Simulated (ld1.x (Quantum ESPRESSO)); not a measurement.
# Pseudopotential generation for thorium (Th): TM, LDA (PZ), fully relativistic.

```json
{
  "Element": "thorium",
  "Generator": "ld1.x (Quantum ESPRESSO) 7.5",
  "Type": "norm-conserving Troullier–Martins (Kleinman–Bylander form)",
  "Functional": "LDA (PZ)",
  "Relativity": "fully relativistic",
  "Frozen core": "[Xe] 4f14",
  "Valence charge": "22",
  "Reference configuration": "5d10 5f0 6s2 6p6 6d2 7s2 7p0",
  "Partial waves": "6s (bound): rc 2.55 bohr; 5d (bound): rc 1.10 bohr; 5f (bound, empty): rc 1.40 bohr; 6p (bound): rc 2.40 bohr",
  "Local potential": "the p channel",
  "Core correction": "a·sin(br)/r model core inside 1.00 bohr"
}
```

Open shells are filled in proportion to 2j + 1 (rel_dist='average').

Occupied shells without a wave of their own: 6d, 7s. They enter only through the test configuration that unscreens the potential, and ld1.x also counts them in the model core charge.

All-electron outer shells of the reference configuration (LDA (PZ), scalar-relativistic, ld1.x):

| shell | level (eV) | outermost node (bohr) | outermost maximum (bohr) |
| --- | --- | --- | --- |
| 5s | -283.36 | 0.39 | 0.66 |
| 5p | -190.54 | 0.42 | 0.73 |
| 5d | -90.96 | 0.44 | 0.84 |
| 6s | -46.16 | 0.81 | 1.40 |
| 6p | -23.48 | 0.92 | 1.67 |
| 7s | -4.57 | 1.82 | 3.49 |
| 5f | -3.99 | 0.46 | 1.15 |
| 6d | -3.21 | 1.13 | 2.43 |
| 7p | -1.34 | 2.27 | 4.89 |

(1) Tests: 5d10 5f0 6s2 6p6 6d2 7s1 7p0; 5d10 5f0 6s2 6p6 6d2 7s0 7p0; 5d10 5f0 6s2 6p6 6d1 7s0 7p0; 5d10 5f0 6s2 6p5 6d2 7s2 7p0; 5d9 5f0 6s2 6p6 6d2 7s2 7p0; 5d10 5f0 6s2 6p6 6d2.5 7s1.5 7p0; 5d10 5f1 6s2 6p6 6d1 7s1 7p0. Which has the largest error in its energy relative to the reference configuration, and how large is it?

Answers

(1) 5d10 5f0 6s2 6p6 6d2 7s0 7p0, with -3338 meV (all-electron minus pseudo) on +19.56 eV.

A Bessel basis up to 400 Ry misses an occupied level by 3.92 Ry, so cutoffs and ghosts were not judged. The potential misses its own reference levels by up to 5.7 eV, so it is not fit for use. ld1.x takes every shell without a wave as core, so the model core holds the 6d, 7s electrons as well and exchange and correlation see them twice. This cancels in the reference configuration, but the file is broken for other ones, and its errors say nothing about a proper core correction.

Run time: the run behind this took 2.6 s (wall time) on one thread (processor not recorded).
